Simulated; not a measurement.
Gas-phase electronic energies from the program, PBE0-D4/def2-TZVP geometries. CBS: MP2 limit from def2 TZ/QZ plus the TZ coupled-cluster correction, frozen cores. This one scheme is used for every species. Functionals use def2-TZVPP. Each species was taken in one conformer, which may not be the lowest.

Consider the substitution at a C–S bond: `C=C(F)S[SiH3]` + HCl → `C=C(F)Cl` + `[SiH3]S`.

| level | ΔE (kJ/mol) |
| --- | --- |
| ωB97X-V | 15.9 |
| SCS-MP2/def2-QZVPP | 19.1 |

**Question.** What does CCSD(T)/CBS give? (Best estimate.)

**Answer.** The calculation gave: +20.1 kJ/mol. The listed levels differ from it by -4.2, -1.0 kJ/mol.

Largest T1 diagnostic among the species: 0.013.

The D4 term adds +7.1 kJ/mol with B3LYP and +4.0 kJ/mol with PBE0; it sums over pairs of atoms, weighted by their polarisabilities, and B3LYP, whose exchange is more repulsive, gets the larger term. In def2-TZVPP, CCSD(T) changes the Hartree–Fock value by +8.2 kJ/mol (the triples alone add +1.5 kJ/mol) and MP2 changes it by +10.3 kJ/mol.

B3LYP here is the variant with VWN-RPA as its local correlation; programs differ in this.

CCSD(T)/CBS has its own doubt, a few kJ/mol and more with outer-core shells, so smaller differences from it don't rank the levels.

Wall times of runs on species here (2 to 6 atoms): CCSD(T)/def2-QZVPP single point, 0.95 s; PBE0-D4/def2-TZVP vibrational analysis (3 runs), 1.5 to 73 s each. They ran on 2 threads (processor not recorded). The program was a development build.
